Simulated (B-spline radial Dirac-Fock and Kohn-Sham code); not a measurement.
## Form factor and incoherent scattering function of Ir

System: atomic iridium, [Xe] 4f14 5d7 6s1 6p1 (not the ground configuration).

Input file task.json (cfg lists n, l and occupation; rrms is the nuclear radius in fm):

```json
{"items": [{
  "Z": 77,
  "q": 0,
  "cfg": [[1, 0, 2], [2, 0, 2], [2, 1, 6], [3, 0, 2], [3, 1, 6], [3, 2, 10], [4, 0, 2], [4, 1, 6], [4, 2, 10], [4, 3, 14], [5, 0, 2], [5, 1, 6], [5, 2, 7], [6, 0, 1], [6, 1, 1]],
  "A": 193,
  "rrms": 5.4032,
  "do": ["scatter"],
  "s": [0.0, 0.05, 0.1, 0.15, 0.2, 0.25, 0.3, 0.35, 0.4, 0.45, 0.5, 0.6, 0.7, 0.8, 0.9, 1.0, 1.1, 1.2, 1.4, 1.6, 1.8, 2.0, 2.5, 3.0, 3.5, 4.0, 5.0, 6.0],
  "pz": [0, 0.1, 0.2, 0.3, 0.4, 0.5, 0.6, 0.8, 1.0, 1.2, 1.4, 1.6, 1.8, 2.0, 2.5, 3.0, 4.0, 5.0, 7.0, 10.0, 15.0, 20.0, 30.0, 40.0, 60.0, 100.0],
  "hv_scatter": [8047.8, 10000, 20000, 30000, 100000, 200000, 500000, 1000000]
}]}
```

Run with: `python xray_run.py task.json out`

The computed values come from a B-spline atomic structure program: Dirac-Fock densities. f₀ is the Fourier transform of the spherical electron density, S the Waller-Hartree incoherent function, and s = sin θ/λ. The electron scattering factor follows from the Mott-Bethe formula f_e = 0.023934 Å⁻¹·(Z − f₀)/s².

| s (Å⁻¹) | f₀ | S | f_e (Å) |
| --- | --- | --- | --- |
| 0 | 77.000 | 0.000 | – |
| 0.05 | 75.676 | 1.665 | 12.672 |
| 0.1 | 72.645 | 4.592 | 10.423 |
| 0.15 | 69.011 | 7.436 | 8.498 |
| 0.2 | 65.204 | 10.063 | 7.058 |
| 0.25 | 61.430 | 12.539 | 5.962 |
| 0.3 | 57.812 | 14.918 | 5.103 |
| 0.35 | 54.418 | 17.215 | 4.412 |
| 0.4 | 51.272 | 19.433 | 3.849 |
| 0.45 | 48.374 | 21.564 | 3.383 |
| 0.5 | 45.710 | 23.593 | 2.996 |
| 0.6 | 40.984 | 27.275 | 2.394 |
| 0.7 | 36.900 | 30.432 | 1.959 |
| 0.8 | 33.310 | 33.160 | 1.634 |
| 0.9 | 30.130 | 35.595 | 1.385 |
| 1 | 27.326 | 37.834 | 1.189 |
| 1.1 | 24.883 | 39.923 | 1.031 |
| 1.2 | 22.788 | 41.886 | 0.901 |
| 1.4 | 19.538 | 45.497 | 0.702 |
| 1.6 | 17.284 | 48.750 | 0.558 |
| 1.8 | 15.676 | 51.651 | 0.453 |
| 2 | 14.417 | 54.180 | 0.374 |
| 2.5 | 11.758 | 58.980 | 0.250 |
| 3 | 9.370 | 62.249 | 0.180 |
| 3.5 | 7.479 | 64.664 | 0.136 |
| 4 | 6.194 | 66.561 | 0.106 |
| 5 | 4.858 | 69.355 | 0.069 |
| 6 | 4.108 | 71.277 | 0.048 |

f₀ starts at the number of electrons, 77, and has fallen to half at s ≈ 0.66 Å⁻¹. The sum of ⟨r²⟩ over the electrons is 78.61 bohr². It fixes the forward electron scattering factor, f_e(0) = (a₀/3)Σ⟨r²⟩ = 13.867 Å.
